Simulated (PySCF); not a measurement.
Predicted microwave data (PBE0/def2-SVPD in PySCF (dipole) on a GFN2-xTB geometry, gas phase) for one isomer of C8H9N:

* Rotational constants: A = 3691, B = 1207, C = 953.6 MHz
* Dipole components: |μa| = 2.37 D, |μb| = 0.86 D, |μc| = 0.34 D
* Inertial defect: -25.72 u·Å²
* κ: -0.81

**Question.** Which structure is it? (One computed conformer of each.)
A. `[CH2:1]=[CH:2][CH2:3][c:4]1[cH:5][cH:6][n:7][cH:8][cH:9]1` with C1–C2–C3–C4 -119°, C2–C3–C4–C5 85°
B. `[H]/[N:9]=[CH:8]/[c:7]1[c:2]([CH3:1])[cH:3][cH:4][cH:5][cH:6]1` with C6–C7–C8–N9 0°
C. `[CH:1]#[C:2][C@@H:3]1[CH2:4][CH2:5][CH2:6][C@H:7]1[C:8]#[N:9]` with C2–C3–C4–C5 -146°, C3–C4–C5–C6 41°, C4–C5–C6–C7 -41°, C5–C6–C7–C8 -93°
D. `[H]/[N:3]=[C:2](/[CH3:1])[c:4]1[cH:5][cH:6][cH:7][cH:8][cH:9]1` with C1–C2–C4–C5 36°
E. `[CH3:1][NH:2][c:3]1[cH:4][cH:5][cH:6][c:7]2[c:8]1[CH2:9]2` with C1–N2–C3–C4 163°
F. `[CH2:1]=[N:2][c:3]1[cH:4][cH:5][c:6]([CH3:7])[cH:8][cH:9]1` with C1–N2–C3–C4 139°

**Answer.** D. It is [H]/N=C(/C)c1ccccc1, an asymmetric top, point group C1. The candidates at the same level (rigid rotor, commonest isotopes):

```csv
SMILES,A (MHz),B (MHz),C (MHz),μa (D),μb (D),μc (D),Δ (u·Å²),point group,rotor
C=CCc1ccncc1,4104,1013,894.5,2.34,0.52,0.69,-56.96,C1,near-prolate asymmetric top
[H]/N=C/c1ccccc1C,2519,1594,982.3,0.41,1.97,0.00,-3.14,Cs,asymmetric top
CNc1cccc2c1C2,2988,1490,1011,1.70,0.32,0.58,-8.42,C1,asymmetric top
C#C[C@@H]1CCC[C@H]1C#N,2227,1427,1018,2.46,2.92,1.29,-84.65,C1,asymmetric top
C=Nc1ccc(C)cc1,5065,1026,870.8,0.44,1.05,0.99,-12.03,C1,near-prolate asymmetric top
[H]/N=C(/C)c1ccccc1,3691,1207,953.6,2.37,0.86,0.34,-25.72,C1,asymmetric top
```

`C#C[C@@H]1CCC[C@H]1C#N` has A 40 % too low; `[H]/N=C/c1ccccc1C` has B 32 % too high; `C=CCc1ccncc1` has B 16 % too low; `CNc1cccc2c1C2` has B 23 % too high; `C=Nc1ccc(C)cc1` has A 37 % too high. No structure here is proved a minimum.

Timing: 6 timed runs behind this (TDDFT PBE0/def2-SVPD; inputs of 18 atoms) took 61 s to 2.6 min of wall time each (median 96 s), on one thread of Arm Neoverse V2 or Intel Xeon at 2.5 GHz (where recorded). Some hosts were shared, so the times are rough.
